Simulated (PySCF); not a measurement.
Molecule: `InChI=1S/C5H8O3S/c1-3-5(4-2)9(6,7)8/h3-4H,1H2,2H3,(H,6,7,8)/p-1/b5-4+`.

Cartesian coordinates in Å; atom numbers follow the order of the lines, from 1:
```xyz
16

C     0.8434    1.9160   -1.0799
C    -0.1243    1.1028   -0.6744
C     0.1433   -0.1485   -0.0138
C    -0.7009   -0.9173    0.6601
C    -2.1487   -0.6618    0.9603
S     1.8567   -0.7725   -0.1544
O     2.6795    0.1994    0.5681
O     1.8365   -2.0928    0.4746
O     2.1206   -0.8130   -1.5913
H     0.6338    2.8438   -1.5921
H     1.8688    1.6549   -0.8950
H    -1.1669    1.3611   -0.8570
H    -0.2908   -1.8386    1.0525
H    -2.7656   -1.4484    0.5219
H    -2.3142   -0.6743    2.0387
H    -2.4788    0.2981    0.5702
```

Total charge -1.

Frames of a GFN2-xTB Langevin trajectory at 300 K; GIAO PBE0/pcSseg-1 shieldings in PySCF 2.14.0 with density-fitted response routines, gas phase, non-relativistic; equivalent atoms averaged within each frame.

Chemical shifts δ = σref − σ; TMS for $^{13}$C (σref 186.93), $^{1}$H (σref 31.72); CS2 for $^{33}$S (σref 503.73); $^{17}$O (σref 336.08) against H2O, all at this level. The references are static minima.

How do the shifts (ppm) fluctuate along the trajectory?

Answers


```tsv
time (fs)	C3	C2	C1	C4	C5	S6	O9	O7/O8	H11	H13
250	157.7	137.2	128.6	127.1	19.2	334	241.0	233.9	7.72	6.98
425	161.2	135.0	136.3	132.4	14.9	335	250.4	243.8	7.88	7.08
625	164.5	127.9	135.3	123.8	16.3	320	235.1	222.3	8.29	6.34
800	160.5	135.9	122.9	118.8	13.2	309	254.4	222.0	5.96	6.05
1000	164.5	131.4	114.0	137.6	15.0	326	272.1	231.4	6.40	6.98
mean of frames	161.7	133.5	127.4	127.9	15.7	325	250.6	230.7	7.25	6.68
standard deviation	2.9	3.8	9.2	7.3	2.2	11	14.2	9.0	1.01	0.46
```

5 frames give an uncertainty of the mean of about the standard deviation over 2.2 at best, since frames this close in time may not be independent; classical motion lacks zero-point vibration, and the reference would need the same averaging.

Timing: 5 timed runs behind this (PBE0/pcSseg-1 NMR shielding; inputs of 16 atoms) needed 25 s of wall time each, on one thread of Arm Neoverse V2. The hosts were shared, so the times are rough.
